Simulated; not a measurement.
A set of 12 reactions (ligand exchange), with CCSD(T)/CBS values in kJ/mol:

```
                                                                             reaction      ΔE
                                                  `OBC#CO` + `CCO` → `CCOBO` + `C#CO`   -80.7
       `C[O][In]([OH])[O][SiH3]` + `O[AsH2]` → `[SiH3]O[AsH2]` + `C[O][In]([OH])[OH]`    10.5
                                       `CC[SiH](F)[SiH3]` + HI → `CC[SiH](F)I` + SiH₄  -106.6
                                     `C=C[Si](N)(N)O` + HBr → `N[Si](N)(O)Br` + `C=C`  -106.8
                                          `[Cl][Sn][Br]` + HBr → `[Br][Sn][Br]` + HCl   -15.1
                                          `CB(C)[SiH2]F` + `BN` → `BN[SiH2]F` + `CBC`   -80.2
                 `[O]=[Nb]([Cl])([Cl])[Cl]` + NH₃ → `[NH2][Nb](=[O])([Cl])[Cl]` + HCl    49.7
                                                     `F[SiH]` + HCl → `[SiH]Cl` + H–F    25.5
                                 `[CH3][GeH2][TeH]` + `BO` → `B[O][GeH2][CH3]` + H₂Te    41.6
`[BH2][GaH][O]CC` + `[CH3][Al]([CH3])[NH2]` → `B[NH][Al]([CH3])[CH3]` + `CC[O][GaH2]`  -137.3
                                            `SS[SiH]1CO1` + H₂S → `S[SiH]1CO1` + `SS`     3.8
                       `CSC#[C][AlH2]` + `[SiH3][SeH]` → `[AlH2][Se][SiH3]` + `C#CSC`   -60.0
```

Program: an electronic-structure code. Geometries: PBE0-D4/def2-TZVP. ΔE: electronic, gas phase. CCSD(T)/CBS adds triple-zeta CCSD(T) − MP2 to the extrapolated MP2 energy (def2 sets, frozen cores). Small cases extrapolate CCSD(T) itself. DFT in def2-TZVPP. B3LYP here is the variant with VWN-RPA as its local correlation; programs differ in this. Elements past krypton have def2 core potentials. For As, Br, Ga, Ge, I, In, Nb, Se, Sn, Te outer-core shells are correlated without core-valence functions, which leaves a few kJ/mol of doubt a bond. Scalar relativity is left out up to krypton. Each species was taken in one conformer, which may not be the lowest.

Give the mean, mean absolute and largest difference (level minus CCSD(T)/CBS, kJ/mol) for: PBE-D4, r2SCAN-D4, B3LYP-D4, ωB97X-V, ωB97M-V, B2PLYP, PBE, r2SCAN, PBE0, B3LYP, SCS-MP2/def2-TZVPP, CCSD(T)/def2-TZVPP, SCS-MP2/def2-QZVPP, CCSD/CBS(def2). (Estimate.)

The program gave:
| level | mean | mean absolute | largest |
| --- | --- | --- | --- |
| PBE-D4 | 4.7 | 7.0 | 22.4 |
| r2SCAN-D4 | 1.9 | 4.1 | 7.9 |
| B3LYP-D4 | 1.7 | 3.9 | 8.6 |
| ωB97X-V | 0.6 | 3.7 | -7.8 |
| ωB97M-V | -0.8 | 2.5 | -9.2 |
| B2PLYP | 0.5 | 3.8 | 8.6 |
| PBE | 4.7 | 7.3 | 20.8 |
| r2SCAN | 1.7 | 4.3 | 7.9 |
| PBE0 | 2.3 | 5.3 | 12.8 |
| B3LYP | 1.8 | 5.1 | 12.4 |
| SCS-MP2/def2-TZVPP | -0.9 | 4.0 | -8.4 |
| CCSD(T)/def2-TZVPP | 0.8 | 3.5 | -9.1 |
| SCS-MP2/def2-QZVPP | -1.3 | 3.6 | -8.5 |
| CCSD/CBS(def2) | -0.6 | 1.5 | 3.2 |

The largest T1 diagnostic in the set is 0.021, for `[NH2][Nb](=[O])([Cl])[Cl]` (customary mark 0.02).

CCSD(T)/CBS is a level of theory with its own doubt, and the functionals carry their triple-zeta basis error, so these figures describe this set and don't rank the functionals.

Wall times of runs on species here (2 to 14 atoms): PBE-D4/def2-TZVPP single point (45 runs), 0.2 to 9 s each on 2 to 4 threads, plus one NVIDIA H100 GPU for 2 of the runs; r2SCAN-D4/def2-TZVPP single point (45 runs), 0.45 to 15 s each on 2 to 4 threads, plus one NVIDIA H100 GPU for 2 of the runs; B97M-V/def2-TZVPP single point (37 runs), 0.45 to 25 s each on 2 to 4 threads; wB97M-V/def2-TZVPP single point (45 runs), 0.55 to 38 s each on 2 to 4 threads, plus one NVIDIA H100 GPU for 2 of the runs; PBE0-D4/def2-TZVP relaxation (45 runs), 0.6 s to 1.7 min each on 2 to 4 threads, plus one NVIDIA H100 GPU for 5 of the runs; PBE0-D4/def2-TZVP vibrational analysis (36 runs), 1.2 s to 4.4 min each on 2 to 4 threads. They ran on various AMD EPYC, Arm Neoverse and Intel Xeon processors (where recorded). Some hosts and some GPUs were shared, and the program was a development build.
